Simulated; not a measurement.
Task: The americium ion Am3+ is in [Rn] 5f6. Calculated with a radial shooting solver on a logarithmic mesh with Libxc functionals: scalar-relativistic Kohn-Sham, BLYP, spin-polarised, spherical densities, finite nucleus; Fermi nuclear charge, rms radius of each element as measured or else 0.836 A^(1/3) + 0.57 fm. Open shells are filled with parallel spins first. One electron is removed from 6p, 5f, 5d, 6s in turn, with full relaxation. Which removal costs least, and what does each cost?

Result: 5f 38.085 eV; 6p 52.945 eV; 6s 82.147 eV; 5d 145.66 eV. The 5f electron leaves first.

Run times: 5 timed runs behind this needed 0.49 to 0.63 s of wall time each (median 0.5 s), on one thread (processor not recorded).
